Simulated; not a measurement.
Consider the substitution at a C–C bond: `BCC(C)=S` + `[OH][Al]([F])[SH]` → `BC[O][Al]([F])[SH]` + `CC=S`.

Calculated with an electronic-structure code (gas phase, PBE0-D4/def2-TZVP geometries, no zero-point term in ΔE). CBS: MP2 limit from def2 TZ/QZ plus the TZ coupled-cluster correction, frozen cores. DFT in def2-TZVPP. B3LYP here is the variant with VWN-RPA as its local correlation; programs differ in this. Each species was taken in one conformer, which may not be the lowest.

`BCC(C)=S`:

Z-matrix (Å, degrees):
```
C
C 1 1.488
B 1 1.562 2 115.0
H 1 1.093 2 111.7 3 -127.4
H 1 1.107 2 110.6 3 114.2
S 2 1.622 1 121.8 3 103.0
C 2 1.492 1 115.6 3 -75.5
H 3 1.195 1 118.8 2 -165.0
H 3 1.196 1 121.6 2 17.6
H 7 1.095 2 110.2 1 50.6
H 7 1.087 2 111.7 1 173.0
H 7 1.096 2 109.3 1 -66.0
```

`[OH][Al]([F])[SH]`:

```xyz
6

O    -1.269    0.817    0.950
Al   -0.350   -0.131   -0.087
F    -1.132   -1.209   -1.046
S     1.809    0.005   -0.212
H    -0.920    1.473    1.550
H     1.862   -0.954   -1.154
```

`BC[O][Al]([F])[SH]`:

```xyz
11

B     0.676   -1.813    0.096
C    -0.566   -1.048   -0.420
O    -0.526    0.358   -0.443
Al    0.005    1.537    0.620
F     0.362    1.182    2.186
S     0.172    3.590   -0.030
H     1.660   -1.238    0.466
H     0.645   -3.009    0.107
H    -0.758   -1.413   -1.444
H    -1.450   -1.405    0.138
H    -0.218    3.260   -1.275
```

`CC=S`:

Cartesian coordinates in Å:
```
C 0.472 0.014 -0.481
C -0.516 -0.011 0.625
S -2.111 -0.140 0.471
H 1.191 -0.804 -0.353
H 1.056 0.940 -0.434
H -0.009 -0.069 -1.454
H -0.083 0.069 1.626
```

| level | ΔE (kJ/mol) | difference from CCSD(T)/CBS |
| --- | --- | --- |
| ωB97X-V | 79.8 | -8.9 |
| ωB97M-V | 82.3 | -6.4 |
| B2PLYP | 80.2 | -8.5 |
| PBE | 79.2 | -9.5 |
| r2SCAN | 84.9 | -3.8 |
| PBE0 | 82.6 | -6.1 |
| B3LYP | 72.1 | -16.6 |
| HF/def2-TZVPP | 70.9 | -17.8 |
| MP2/def2-TZVPP | 96.2 | 7.5 |
| SCS-MP2/def2-TZVPP | 86.5 | -2.2 |
| CCSD/def2-TZVPP | 82.4 | -6.3 |
| CCSD(T)/def2-TZVPP | 84.7 | -4.0 |
| SCS-MP2/def2-QZVPP | 89.0 | 0.3 |
| HF/CBS(def2) | 71.0 | -17.7 |
| MP2/CBS(def2) | 100.2 | 11.5 |
| CCSD/CBS(def2) | 86.4 | -2.3 |
| CCSD(T)/CBS | 88.7 | 0 |

Largest T1 diagnostic among the species: 0.016.

The D4 term adds +5.0 kJ/mol with B3LYP and +2.6 kJ/mol with PBE0; it sums over pairs of atoms, weighted by their polarisabilities, and B3LYP, whose exchange is more repulsive, gets the larger term. From PBE to PBE0 (25 % exact exchange), in def2-TZVPP and without D4, ΔE moves by +3.3 kJ/mol.

CCSD(T)/CBS has its own doubt, a few kJ/mol and more with outer-core shells, so smaller differences from it don't rank the levels.

Wall-clock times of runs on species here (6 to 12 atoms): PBE0-D4/def2-TZVPP single point (4 runs), 1 to 4 s each; B97M-V/def2-TZVPP single point (2 runs), 3.5 to 7.5 s each; wB97M-V/def2-TZVPP single point (4 runs), 3.6 to 14 s each; MP2/def2-QZVPP single point (4 runs), 7 to 35 s each; PBE0-D4/def2-TZVP vibrational analysis (2 runs), 28 s to 2.2 min each; CCSD(T)/def2-TZVPP single point (4 runs), 10 s to 4.5 min each. They ran on 2 to 4 threads of Arm Neoverse V1 (where recorded). Some hosts were shared, so the times are rough. The program was a development build.
